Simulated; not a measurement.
Values are calculated unless marked as measured or tabulated.
Question: Mc, 115 electrons, occupied as [Rn] 5f14 6d10 7s2 7p3 (a chosen configuration; the ground configuration is not known). Level of theory: Dirac Kohn-Sham, PBE, spin-unpolarised, spherical densities, point nucleus; open shells are shared between the two j in proportion to 2j + 1 (a radial shooting solver on a logarithmic mesh with Libxc functionals). Some entries of the table are withheld. Estimate them.

orbital  occ.  eigenvalue (eV)  <1/r> (bohr^-1)
1s1/2       2        -208201.5            209.4
2s1/2       2        -42917.33            56.59
2p1/2       2        -41553.54            56.01
2p3/2       4        -28793.80            29.68
3s1/2       2        -11562.92            19.40
3p1/2       2        -10971.03            19.15
3p3/2       4        -7866.968            12.14
3d3/2       4        -7069.315            12.04
3d5/2       6        -6563.979            11.09
4s1/2       2        -3350.852            8.134
4p1/2       2              (1)              (2)
4p3/2       4              (3)              (4)
4d3/2       4        -1790.915              (5)
4d5/2       6        -1652.908              (6)
4f5/2       6        -1141.691            4.879
4f7/2       8        -1100.733            4.754
5s1/2       2        -896.7335            3.734
5p1/2       2        -774.3883              (7)
5p3/2       4        -513.9833              (8)
5d3/2       4        -347.6487            2.486
5d5/2       6        -311.9471            2.346
6s1/2       2        -176.9630            1.677
6p1/2       2        -131.9425            1.553
5f5/2       6        -114.0229            1.996
5f7/2       8        -106.1021            1.944
6p3/2       4         -73.9158            1.163
6d3/2       4         -24.1170           0.9175
6d5/2       6         -19.2066           0.8505
7s1/2       2         -18.4918           0.6387
7p1/2       1          -8.5530           0.5176
7p3/2       2          -3.2842           0.3460

Answer: 
(1) 4p1/2 eigenvalue (eV): -3073.794
(2) 4p1/2 <1/r> (bohr^-1): 7.963
(3) 4p3/2 eigenvalue (eV): -2181.305
(4) 4p3/2 <1/r> (bohr^-1): 5.595
(5) 4d3/2 <1/r> (bohr^-1): 5.427
(6) 4d5/2 <1/r> (bohr^-1): 5.089
(7) 5p1/2 <1/r> (bohr^-1): 3.597
(8) 5p3/2 <1/r> (bohr^-1): 2.685

Timing: the calculation behind this took 0.23 s (wall time) on one thread of Arm Neoverse V2. The host was shared with other jobs, which can slow a run.
